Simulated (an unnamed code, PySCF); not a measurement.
This PySCF input computes a PBE0/def2-TZVPD energy:

```python
from pyscf import gto, scf, dft

mol = gto.M(
    atom='''
    Si    0.11510909    0.00000000   -1.55811833
    C    -0.53717574    0.00000000    0.00000000
    Si    0.11510909    0.00000000    1.55811833
    ''',
    basis='def2-tzvpd',
    charge=0,
    spin=0,
    verbose=4,
)

mf = dft.RKS(mol, xc='pbe0').density_fit(auxbasis='def2-universal-jkfit')
mf.grids.level = 3
mf.conv_tol = 1e-9
mf.max_cycle = 100
mf.max_memory = 1500
mf.kernel()
if not mf.converged:
    mf = mf.newton()
    mf.kernel(mf.make_rdm1())
mf.analyze()
```

Q: Write the same calculation for the unnamed code and say what it gives.

A: 
Unnamed-code input:
```yaml
crystal:
  periodic: [false, false, false]
  atoms:
    - {symbol: Si, position_ang: [0.11510909, 0.00000000, -1.55811833]}
    - {symbol: C, position_ang: [-0.53717574, 0.00000000, 0.00000000]}
    - {symbol: Si, position_ang: [0.11510909, 0.00000000, 1.55811833]}
basis:
  gaussian:
    orbitals: def2-TZVPD
hamiltonian:
  xc: {name: PBE0}
output: {forces: true}
```
It gives -616.70597 Eh, and PySCF -616.70599 Eh, a difference of 0.03 mEh, from the treatment of integrals and grids.
